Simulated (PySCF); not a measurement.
A series of related molecules.

All values: B3LYP/def2-SVPD (PySCF) at PBE0-D3(BJ)/def2-SVP geometries, gas phase, one conformer each. Core orbitals are frozen in the response; Δα² is half the sum of the squared differences of the principal polarisabilities. The calculation is non-relativistic, for germanium and bromine too.

Question: Rank by HOMO energy, lowest first.
A. `B([SiH2][SiH2][GeH3])(Cl)Cl`
B. `[GeH3][SiH2][SiH2]C1CC1`
C. `N(/C)=C/[SiH2][SiH2][GeH3]`
D. `[GeH3][SiH2][SiH2]C1CCC1`
E. `N#CC[SiH2][SiH2][GeH3]`
F. `[GeH3][SiH2][SiH2]c1ccncc1`

Answer: E (-7.94 eV), A (-7.75 eV), B (-7.57 eV), D (-7.45 eV), F (-7.19 eV), C (-6.71 eV).

Question: Rank by polarisability anisotropy Δα, lowest first.
A. `[GeH3:1][SiH2:2][SiH2:3][Br:4]` with Ge1–Si2–Si3–Br4 179°
B. `[GeH3:1][SiH2:2][SiH2:3][CH:4]1[CH2:5][CH2:6][CH2:7]1` with Ge1–Si2–Si3–C4 -53°, Si2–Si3–C4–C5 76°, Si3–C4–C5–C6 101°, C4–C5–C6–C7 16°, C5–C6–C7–C4 -16°, Si3–C4–C7–C6 -100°
C. `[F:1][C:2]([F:3])([F:4])[CH2:5][SiH2:6][SiH2:7][GeH3:8]` with C2–C5–Si6–Si7 -52°, C5–Si6–Si7–Ge8 -171°
D. `[CH3:1][O:2][B:3]([O:4][CH3:5])[SiH2:6][SiH2:7][GeH3:8]` with C1–O2–B3–O4 179°, O2–B3–O4–C5 -1°, O2–B3–Si6–Si7 180°, B3–Si6–Si7–Ge8 -6°
E. `[CH3:1]/[N:2]=[CH:3]\[SiH2:4][SiH2:5][GeH3:6]` with N2–C3–Si4–Si5 83°, C3–Si4–Si5–Ge6 -58°
F. `[GeH3:1][SiH2:2][SiH2:3][CH:4]1[CH2:5][CH2:6]1` with Ge1–Si2–Si3–C4 78°, Si2–Si3–C4–C5 43°

Answer: F (4.47 Å³), E (5.31 Å³), B (6.38 Å³), C (7.27 Å³), D (8.05 Å³), A (8.88 Å³).

Question: Rank by HOMO–LUMO gap, lowest first.
A. `OB(O)[SiH2][SiH2][GeH3]`
B. `[GeH3][SiH2][SiH2]c1ccncc1`
C. `[GeH3][SiH2][SiH2]C1CC1`
D. `[GeH3][SiH2][SiH2]S`
E. `C/N=C\[SiH2][SiH2][GeH3]`
F. `[GeH3][SiH2][SiH2]C1CCC1`

Answer: E (5.36 eV), B (5.66 eV), D (6.19 eV), A (6.57 eV), F (7.05 eV), C (7.22 eV).

All values together:

| SMILES | formula | μ (D) | HOMO (eV) | LUMO (eV) | α (Å³) | Δα (Å³) | electrons | α per electron (Å³) | ΔSCF removal energy (eV) |
| --- | --- | --- | --- | --- | --- | --- | --- | --- | --- |
| [GeH3][SiH2][SiH2]C1CC1 | C3H12GeSi2 | 1.10 | -7.57 | -0.35 | 18.97 | 4.47 | 90 | 0.211 | 9.43 |
| ClB(Cl)[SiH2][SiH2][GeH3] | BCl2GeH7Si2 | 0.68 | -7.75 | -2.47 | 20.49 | 5.92 | 106 | 0.193 | 9.53 |
| COB(OC)[SiH2][SiH2][GeH3] | C2H13BGeO2Si2 | 2.74 | -7.42 | -0.67 | 21.45 | 8.05 | 106 | 0.202 | 9.25 |
| [GeH3][SiH2][SiH2]c1ccncc1 | C5H11GeNSi2 | 1.84 | -7.19 | -1.53 | 23.11 | 5.43 | 108 | 0.214 | 9.01 |
| N#CC[SiH2][SiH2][GeH3] | C2H9GeNSi2 | 3.62 | -7.94 | -0.85 | 17.77 | 3.06 | 88 | 0.202 | 9.87 |
| OB(O)[SiH2][SiH2][GeH3] | BGeH9O2Si2 | 3.52 | -7.42 | -0.85 | 17.86 | 6.27 | 90 | 0.198 | 9.34 |
| S[SiH2][SiH2][GeH3] | GeH8SSi2 | 1.17 | -7.10 | -0.90 | 17.35 | 4.74 | 84 | 0.207 | 9.13 |
| FC(F)(F)C[SiH2][SiH2][GeH3] | C2H9F3GeSi2 | 1.91 | -7.83 | -0.61 | 18.14 | 7.27 | 108 | 0.168 | 9.74 |
| CC(=O)O[SiH2][SiH2][GeH3] | C2H10GeO2Si2 | 2.00 | -7.65 | -0.58 | 18.38 | 4.70 | 98 | 0.188 | 9.50 |
| [GeH3][SiH2][SiH2]C1CCC1 | C4H14GeSi2 | 1.07 | -7.45 | -0.40 | 20.84 | 6.38 | 98 | 0.213 | 9.19 |
| [GeH3][SiH2][SiH2]Br | BrGeH7Si2 | 1.52 | -7.59 | -1.27 | 17.67 | 8.88 | 102 | 0.173 | 9.47 |
| C/N=C\[SiH2][SiH2][GeH3] | C2H11GeNSi2 | 1.14 | -6.71 | -1.35 | 19.02 | 5.31 | 90 | 0.211 | 8.76 |

Conformers: `[GeH3:1][SiH2:2][SiH2:3][CH:4]1[CH2:5][CH2:6]1` with Ge1–Si2–Si3–C4 78°, Si2–Si3–C4–C5 43°; `[Cl:1][B:2]([Cl:3])[SiH2:4][SiH2:5][GeH3:6]` with Cl1–B2–Si4–Si5 -73°, B2–Si4–Si5–Ge6 58°; `[CH3:1][O:2][B:3]([O:4][CH3:5])[SiH2:6][SiH2:7][GeH3:8]` with C1–O2–B3–O4 179°, O2–B3–O4–C5 -1°, O2–B3–Si6–Si7 180°, B3–Si6–Si7–Ge8 -6°; `[GeH3:1][SiH2:2][SiH2:3][c:4]1[cH:5][cH:6][n:7][cH:8][cH:9]1` with Ge1–Si2–Si3–C4 44°, Si2–Si3–C4–C5 80°; `[N:1]#[C:2][CH2:3][SiH2:4][SiH2:5][GeH3:6]` with C2–C3–Si4–Si5 -49°, C3–Si4–Si5–Ge6 -46°; `[OH:1][B:2]([OH:3])[SiH2:4][SiH2:5][GeH3:6]` with H–O1–B2–O3 0°, O1–B2–O3–H 0°, O1–B2–Si4–Si5 -179°, B2–Si4–Si5–Ge6 -5°; `[SH:1][SiH2:2][SiH2:3][GeH3:4]` with H–S1–Si2–Si3 -52°, S1–Si2–Si3–Ge4 58°; `[F:1][C:2]([F:3])([F:4])[CH2:5][SiH2:6][SiH2:7][GeH3:8]` with C2–C5–Si6–Si7 -52°, C5–Si6–Si7–Ge8 -171°; `[CH3:1][C:2](=[O:3])[O:4][SiH2:5][SiH2:6][GeH3:7]` with C1–C2–O4–Si5 180°, C2–O4–Si5–Si6 3°, O4–Si5–Si6–Ge7 58°; `[GeH3:1][SiH2:2][SiH2:3][CH:4]1[CH2:5][CH2:6][CH2:7]1` with Ge1–Si2–Si3–C4 -53°, Si2–Si3–C4–C5 76°, Si3–C4–C5–C6 101°, C4–C5–C6–C7 16°, C5–C6–C7–C4 -16°, Si3–C4–C7–C6 -100°; `[GeH3:1][SiH2:2][SiH2:3][Br:4]` with Ge1–Si2–Si3–Br4 179°; `[CH3:1]/[N:2]=[CH:3]\[SiH2:4][SiH2:5][GeH3:6]` with N2–C3–Si4–Si5 83°, C3–Si4–Si5–Ge6 -58°.

Question: By how much does the ΔSCF value exceed −ε(HOMO) over the species that have both?

Answer: By 1.74 to 2.05 eV, 1.88 eV on average, over 12 species.

Run times: 12 timed runs behind this (TDDFT B3LYP/def2-SVPD; inputs of 11 to 21 atoms) took 2.1 to 20 min of wall time each (median 7.5 min), on one thread of various Arm Neoverse processors. The hosts were shared with other jobs, which can slow a run.
